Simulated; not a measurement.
C$_{2}$H$_{7}$AlBNO (`CB1C(O)[N]1[AlH2]`). The species carries charge 0 and has multiplicity 1.

| atom | x (Å) | y (Å) | z (Å) |
| --- | --- | --- | --- |
| C1 | 1.565 | 1.396 | 0.500 |
| B2 | 0.482 | 0.497 | -0.147 |
| C3 | -0.654 | 0.189 | -1.131 |
| O4 | -1.962 | 0.666 | -1.009 |
| N5 | -0.170 | -0.712 | -0.043 |
| Al6 | -0.643 | -2.294 | 0.639 |
| H7 | 1.137 | 2.357 | 0.804 |
| H8 | 2.038 | 0.939 | 1.372 |
| H9 | 2.342 | 1.634 | -0.232 |
| H10 | -0.520 | -0.210 | -2.133 |
| H11 | -1.961 | 1.457 | -0.465 |
| H12 | -1.728 | -3.151 | -0.124 |
| H13 | 0.075 | -2.767 | 1.967 |

(1) List the harmonic frequencies (cm⁻¹, unscaled) at PBE0-D4/def2-TZVP. (Estimate.)

(2) Is this a minimum?

(3) Give the ideal-gas thermochemistry at 298.15 K and 1 bar (rigid rotor, harmonic oscillator; point group C1, symmetry number 1).

(4) And at 400, 500, 600, 800 and 1000 K?

## Answers

(1) The calculation gave: 74, 79, 99, 135, 176, 212, 293, 461, 490, 553, 589, 618, 664, 778, 844, 891, 926, 1044, 1059, 1229, 1272, 1318, 1395, 1448, 1454, 1600, 1938, 1954, 3043, 3107, 3133, 3134, 3871.

(2) Yes, all 33 modes are real.

(3) Zero-point energy 238.6 kJ/mol; H(298) − E = 264.3 kJ/mol; entropy 384.4 J/(mol·K), of which translation 166.1, rotation 116.5, vibration 101.8; G(298) − E = 149.7 kJ/mol. Modes under 100 cm⁻¹ are hindered rotations or soft bends, so the harmonic entropy is rough.

(4) 
| T (K) | H − E (kJ/mol) | S (J/mol/K) | G − E (kJ/mol) |
| --- | --- | --- | --- |
| 400 | 279.1 | 427.0 | 108.3 |
| 500 | 296.0 | 464.7 | 63.7 |
| 600 | 314.9 | 499.0 | 15.5 |
| 800 | 357.0 | 559.4 | -90.5 |
| 1000 | 403.6 | 611.2 | -207.7 |

Wall-clock times of runs on this molecule (13 atoms): PBE0-D4/def2-TZVP relaxation, 57 s; PBE0-D4/def2-TZVP vibrational analysis, 3.6 min. They ran on 4 threads of AMD EPYC 7B13. The hosts were shared with other jobs. The program was a development build.
